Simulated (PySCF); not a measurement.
**`C1[CH]([Al]([O]C)[CH3])CC1`, C6H13AlO**

Molfile (atoms numbered from 1):
```
C6H13AlO
     RDKit          3D

 21 21  0  0  0  0  0  0  0  0999 V2000
    2.7510   -1.9311   -0.2921 C   0  0  0  0  0  0  0  0  0  0  0  0
    1.9097   -0.8327   -0.1066 O   0  0  0  0  0  0  0  0  0  0  0  0
    0.9013    0.4592    0.1030 Al  0  0  0  0  0  3  0  0  0  0  0  0
    1.3648    1.8894    1.4195 C   0  0  0  0  0  0  0  0  0  0  0  0
   -0.8047    0.4786   -0.9862 C   0  0  0  0  0  0  0  0  0  0  0  0
   -1.5420   -0.8801   -0.9293 C   0  0  0  0  0  0  0  0  0  0  0  0
   -2.3679   -0.3276    0.2347 C   0  0  0  0  0  0  0  0  0  0  0  0
   -1.9750    1.0902   -0.1851 C   0  0  0  0  0  0  0  0  0  0  0  0
    3.2372   -2.1940    0.6507 H   0  0  0  0  0  0  0  0  0  0  0  0
    2.1773   -2.7912   -0.6464 H   0  0  0  0  0  0  0  0  0  0  0  0
    3.5206   -1.6930   -1.0306 H   0  0  0  0  0  0  0  0  0  0  0  0
    0.7263    2.7704    1.3463 H   0  0  0  0  0  0  0  0  0  0  0  0
    1.3099    1.5369    2.4529 H   0  0  0  0  0  0  0  0  0  0  0  0
    2.3954    2.2195    1.2636 H   0  0  0  0  0  0  0  0  0  0  0  0
   -0.7139    0.8806   -2.0027 H   0  0  0  0  0  0  0  0  0  0  0  0
   -0.9426   -1.7689   -0.7226 H   0  0  0  0  0  0  0  0  0  0  0  0
   -2.1526   -1.0641   -1.8141 H   0  0  0  0  0  0  0  0  0  0  0  0
   -1.9218   -0.5918    1.1960 H   0  0  0  0  0  0  0  0  0  0  0  0
   -3.4300   -0.5686    0.2517 H   0  0  0  0  0  0  0  0  0  0  0  0
   -2.7262    1.5543   -0.8251 H   0  0  0  0  0  0  0  0  0  0  0  0
   -1.7256    1.7809    0.6218 H   0  0  0  0  0  0  0  0  0  0  0  0
  1  2  1  0
  2  3  1  0
  3  4  1  0
  3  5  1  0
  5  6  1  0
  6  7  1  0
  7  8  1  0
  8  5  1  0
  1  9  1  0
  1 10  1  0
  1 11  1  0
  4 12  1  0
  4 13  1  0
  4 14  1  0
  5 15  1  0
  6 16  1  0
  6 17  1  0
  7 18  1  0
  7 19  1  0
  8 20  1  0
  8 21  1  0
M  END
```

Method used: GIAO PBE/pcSseg-1 magnetisability, rotational g tensor and spin-rotation constants, non-relativistic, gas phase in PySCF. Geometry: GFN2-xTB.

Task: How diamagnetic is it, and how anisotropic?

Result: Isotropic -1432 × 10⁻³⁰ J/T², or -86.3 × 10⁻⁶ cm³/mol; principal values -1585, -1472, -1240 × 10⁻³⁰ J/T², anisotropy 305 × 10⁻³⁰ J/T² (root of half the summed squared differences of the principal values). The susceptibility is in cgs units.

Task: Split it along the inertial axes a, b, c into diamagnetic and paramagnetic parts about the centre of mass, with the quadrupole moment.

Result: 
```csv
axis,χ (10⁻⁶ cm³/mol),diamagnetic (10⁻⁶ cm³/mol),paramagnetic (10⁻⁶ cm³/mol),summed x² of all electrons (Å²),quadrupole Θ (D Å)
a,-84.1,-704.7,620.5,260.3,+2.02
b,-91.0,-1252.0,1161.1,131.3,-3.24
c,-83.7,-1661.3,1577.6,34.8,+1.23
```
Anisotropies 2χaa − χbb − χcc = +6.3 and 2χbb − χaa − χcc = -14.1 × 10⁻⁶ cm³/mol. Θ is traceless in Buckingham's convention.

Task: And the rotational g tensor?

Result: 
| axis | rotational constant (GHz) | g | nuclear part | electronic part |
| --- | --- | --- | --- | --- |
| a | 2.2441 | -0.0188 | 0.6355 | -0.6542 |
| b | 1.0991 | -0.0041 | 0.5955 | -0.5995 |
| c | 0.8173 | -0.0068 | 0.5989 | -0.6058 |

Asymmetric top; isotopes 27Al, 12C, 1H, 16O; no vibrational averaging.

Timing: the PySCF run behind this (21 atoms in its input) took 68 s on one thread of Arm Neoverse V1, with a peak memory of 0.71 GiB. The host was shared, so the time is rough.
